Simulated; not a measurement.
Consider the cleavage of the Al–Si bond: `OB[SiH2][AlH2]` + `C=CCO` → `C=CC[O][AlH2]` + `OB[SiH3]`.

Computed with an electronic-structure code on PBE0-D4/def2-TZVP structures; ΔE is electronic, products minus reactants. CCSD(T)/CBS adds triple-zeta CCSD(T) − MP2 to the extrapolated MP2 energy (def2 sets, frozen cores). Functionals use def2-TZVPP. B3LYP here is the variant with VWN-RPA as its local correlation; programs differ in this. One conformer a species, not always the lowest.

```csv
level,ΔE (kJ/mol),difference from CCSD(T)/CBS
PBE-D4,-103.7,22.0
r2SCAN-D4,-120.7,5.0
PBE0-D4,-107.7,18.0
B3LYP-D4,-129.9,-4.2
ωB97X-V,-126.3,-0.6
ωB97M-V,-131.0,-5.3
B2PLYP,-133.3,-7.6
PBE,-103.0,22.7
r2SCAN,-120.3,5.4
PBE0,-107.1,18.6
B3LYP,-128.8,-3.1
HF/def2-TZVPP,-142.4,-16.7
MP2/def2-TZVPP,-135.4,-9.7
SCS-MP2/def2-TZVPP,-138.5,-12.8
CCSD/def2-TZVPP,-128.6,-2.9
CCSD(T)/def2-TZVPP,-126.4,-0.7
HF/def2-QZVPP,-144.3,-18.6
MP2/def2-QZVPP,-135.6,-9.9
SCS-MP2/def2-QZVPP,-138.5,-12.8
HF/CBS(def2),-144.6,-18.9
MP2/CBS(def2),-134.7,-9.0
CCSD/CBS(def2),-127.9,-2.2
CCSD(T)/CBS,-125.7,0
```

Largest T1 diagnostic among the species: 0.015.

From PBE to PBE0 (25 % exact exchange), in def2-TZVPP and without D4, ΔE moves by −4.1 kJ/mol. In def2-TZVPP, CCSD(T) changes the Hartree–Fock value by +16.1 kJ/mol (the triples alone add +2.3 kJ/mol) and MP2 changes it by +7.1 kJ/mol.

CCSD(T)/CBS has its own doubt, a few kJ/mol and more with outer-core shells, so smaller differences from it don't rank the levels.

Wall times of runs on species here (8 to 12 atoms): PBE-D4/def2-TZVPP single point (4 runs), 1.4 to 2.2 s each; r2SCAN-D4/def2-TZVPP single point (4 runs), 2.1 to 4 s each; MP2/def2-QZVPP single point (4 runs), 9 to 19 s each; PBE0-D4/def2-TZVP vibrational analysis (3 runs), 57 to 63 s each. They ran on 2 to 4 threads of various AMD EPYC and Arm Neoverse processors. The hosts were shared, and the program was a development build.
